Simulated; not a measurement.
Reactions of C₂H₅ClInN, SMILES `C[C](=N)[InH][Cl]`.

Calculated with an electronic-structure code (gas phase, PBE0-D4/def2-TZVP geometries, no zero-point term in ΔE). CBS: MP2 limit from def2 TZ/QZ plus the TZ coupled-cluster correction, frozen cores. This one scheme is used for every species. Functionals use def2-TZVPP. Elements past krypton have def2 core potentials. For In outer-core shells are correlated without core-valence functions, which leaves a few kJ/mol of doubt a bond. One conformer a species, not always the lowest.

```json
{"reaction": "`C[C](=N)[InH][Cl]` + `CCO` → `CC[O][InH][Cl]` + `CC=N`", "CCSD/CBS(def2) (kcal/mol)": "-12.5", "PBE0-D4 (kcal/mol)": "-9.7", "r2SCAN-D4 (kcal/mol)": "-11.0", "ωB97M-V (kcal/mol)": "-11.3", "CCSD(T)/CBS(def2) (kcal/mol)": "-12.1"}
{"reaction": "`C[C](=N)[InH][Cl]` + H₂O → `CC(=N)O` + `[Cl][InH2]`", "CCSD/CBS(def2) (kcal/mol)": "-2.6", "PBE0-D4 (kcal/mol)": "-6.0", "r2SCAN-D4 (kcal/mol)": "-6.2", "ωB97M-V (kcal/mol)": "-6.4", "CCSD(T)/CBS(def2) (kcal/mol)": "-1.3"}
{"reaction": "`C[C](=N)[InH][Cl]` + H₂ → `[Cl][InH2]` + `CC=N`", "CCSD/CBS(def2) (kcal/mol)": "-9.2", "PBE0-D4 (kcal/mol)": "-8.6", "r2SCAN-D4 (kcal/mol)": "-6.9", "ωB97M-V (kcal/mol)": "-9.4", "CCSD(T)/CBS(def2) (kcal/mol)": "-6.9"}
{"reaction": "`C[C](=N)[InH][Cl]` + `C=N` → `C=NC(C)=N` + `[Cl][InH2]`", "CCSD/CBS(def2) (kcal/mol)": "-0.6", "PBE0-D4 (kcal/mol)": "-3.0", "r2SCAN-D4 (kcal/mol)": "-2.8", "ωB97M-V (kcal/mol)": "-2.6", "CCSD(T)/CBS(def2) (kcal/mol)": "0.2"}
{"reaction": "`C[C](=N)[InH][Cl]` + `N=C=O` → `O=C=[N][InH][Cl]` + `CC=N`", "CCSD/CBS(def2) (kcal/mol)": "-20.9", "PBE0-D4 (kcal/mol)": "-17.5", "r2SCAN-D4 (kcal/mol)": "-17.1", "ωB97M-V (kcal/mol)": "-19.1", "CCSD(T)/CBS(def2) (kcal/mol)": "-19.5"}
{"reaction": "`C[C](=N)[InH][Cl]` + HCl → `[Cl][InH][Cl]` + `CC=N`", "CCSD/CBS(def2) (kcal/mol)": "-32.3", "PBE0-D4 (kcal/mol)": "-31.0", "r2SCAN-D4 (kcal/mol)": "-30.9", "ωB97M-V (kcal/mol)": "-32.0", "CCSD(T)/CBS(def2) (kcal/mol)": "-30.7"}
```

Largest T1 diagnostic: 0.018, for `N=C=O`.

Wall-clock times of runs on species here (2 to 11 atoms): PBE0-D4/def2-TZVPP single point (14 runs), 0.05 to 2.6 s each; r2SCAN-D4/def2-TZVPP single point (14 runs), 0.2 to 4.6 s each; B97M-V/def2-TZVPP single point (13 runs), 0.15 to 9 s each; CCSD(T)/def2-TZVPP single point (14 runs), 0.1 s to 2.2 min each; PBE0-D4/def2-TZVP relaxation (14 runs), 0.15 to 44 s each; PBE0-D4/def2-TZVP vibrational analysis (13 runs), 0.15 s to 2.2 min each. They ran on 2 to 4 threads of various Arm Neoverse and Intel Xeon processors (where recorded). Some hosts were shared, and the program was a development build.
